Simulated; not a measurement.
Reaction (substitution at a C–O bond): `CC1=CC(C)=[O+][Ga-]([F])([F])[O]1` + `[OH][Ti]([OH])([OH])[OH]` → `CC1=CC(C)=[O+][Ti-]([OH])([OH])([OH])[O]1` + `[OH][Ga]([F])[F]`

Gas-phase electronic energies from the program, PBE0-D4/def2-TZVP geometries. CCSD(T)/CBS is the MP2 limit (def2-TZVPP, def2-QZVPP) plus CCSD(T) − MP2 in def2-TZVPP, frozen cores. Functionals use def2-TZVPP. For Ga, Ti outer-core shells are correlated without core-valence functions, which leaves a few kJ/mol of doubt a bond. Scalar relativity is left out up to krypton. One conformer a species, not always the lowest.

`CC1=CC(C)=[O+][Ga-]([F])([F])[O]1`:

Cartesian coordinates in Å:
```
C 0.966 1.612 -1.884
C 0.214 0.629 -1.052
C 0.599 0.386 0.266
C -0.025 -0.507 1.137
C 0.484 -0.678 2.527
O -1.039 -1.228 0.847
Ga -1.884 -1.213 -0.836
F -3.505 -0.579 -0.684
F -1.684 -2.762 -1.618
O -0.766 0.067 -1.647
H 1.346 1.105 -2.774
H 1.791 2.070 -1.342
H 0.276 2.386 -2.228
H 1.450 0.935 0.644
H 0.751 -1.727 2.680
H 1.345 -0.046 2.736
H -0.321 -0.449 3.230
```

`[OH][Ti]([OH])([OH])[OH]`:

```xyz
9

O    -0.406   -1.340   -1.133
Ti    0.000    0.000    0.000
O    -0.416   -0.520    1.673
O    -0.935    1.477   -0.435
O     1.757    0.384   -0.106
H    -0.885   -1.313   -1.962
H     0.103   -0.458    2.477
H    -1.680    1.879    0.012
H     2.463   -0.108   -0.527
```

`CC1=CC(C)=[O+][Ti-]([OH])([OH])([OH])[O]1`:

Cartesian coordinates in Å:
```
C -0.751 0.119 -2.879
C -0.343 0.001 -1.444
C -0.099 -1.262 -0.885
C 0.298 -1.411 0.433
C 0.585 -2.761 1.002
O 0.450 -0.436 1.243
Ti 0.120 1.502 1.219
O 1.022 2.922 0.504
O 0.886 1.713 2.844
O -1.634 1.816 1.511
O -0.231 1.078 -0.802
H -0.017 0.730 -3.410
H -1.707 0.645 -2.933
H -0.838 -0.849 -3.369
H -0.207 -2.141 -1.503
H 1.611 -2.780 1.377
H 0.448 -3.556 0.270
H -0.071 -2.934 1.858
H 0.894 3.086 -0.433
H 1.541 2.386 3.039
H -1.955 2.133 2.358
```

`[OH][Ga]([F])[F]`:

```xyz
5

O     0.715    0.683   -0.922
Ga   -0.035   -0.344    0.290
F     0.799   -1.719    0.925
F    -1.632   -0.034    0.902
H     0.153    1.413   -1.195
```

| level | ΔE (kcal/mol) |
| --- | --- |
| PBE-D4 | 19.5 |
| PBE0-D4 | 21.9 |
| BHLYP-D4 | 23.6 |
| r2SCAN | 21.3 |
| CAM-B3LYP | 23.0 |
| LC-ωPBE | 23.9 |
| MP2/def2-SVP | 20.2 |
| HF/def2-QZVPP | 25.7 |

**Question.** What does CCSD(T)/CBS give? (Best estimate.)

**Answer.** Computed: +19.6 kcal/mol. The listed levels differ from it by -0.1, 2.3, 4.0, 1.7, 3.4, 4.3, 0.6, 6.1 kcal/mol.

Largest T1 diagnostic among the species: 0.024, so the coupled-cluster value is less sure than usual.

Leaving LDA and LC-ωPBE aside and taking each functional with its dispersion term where it has one, the values, not all of them listed here, spread over 4.5 kcal/mol, from BLYP-D4 to BHLYP-D4. In def2-TZVPP, CCSD(T) changes the Hartree–Fock value by −5.9 kcal/mol (the triples alone add −1.5 kcal/mol) and MP2 changes it by −5.6 kcal/mol. From PBE to PBE0 (25 % exact exchange), in def2-TZVPP and without D4, ΔE moves by +2.4 kcal/mol.

CCSD(T)/CBS has its own doubt, a few kJ/mol and more with outer-core shells, so smaller differences from it don't rank the levels.

Wall times of runs on species here (5 to 21 atoms): BLYP-D4/def2-TZVPP single point (4 runs), 0.9 to 6.5 s each on 4 threads, plus one NVIDIA H100 GPU for 2 of the runs; PBE-D4/def2-TZVPP single point (4 runs), 1.1 to 6 s each on 4 threads, plus one NVIDIA H100 GPU for 2 of the runs; LC-wPBE/def2-TZVPP single point (4 runs), 1.1 to 10 s each on 4 threads, plus one NVIDIA H100 GPU for 2 of the runs; CCSD(T)/def2-SVP single point (4 runs), 1.8 to 11 s each on 4 threads, plus one NVIDIA H100 GPU for 2 of the runs; PBE0-D4/def2-TZVP relaxation (4 runs), 11 to 93 s each on 4 threads, plus one NVIDIA H100 GPU for 2 of the runs; PBE0-D4/def2-TZVP vibrational analysis (2 runs), 33 s to 2.1 min each on 4 threads. They ran on various AMD EPYC and Arm Neoverse processors (where recorded). Some hosts and some GPUs were shared with other jobs. The program was a development build.
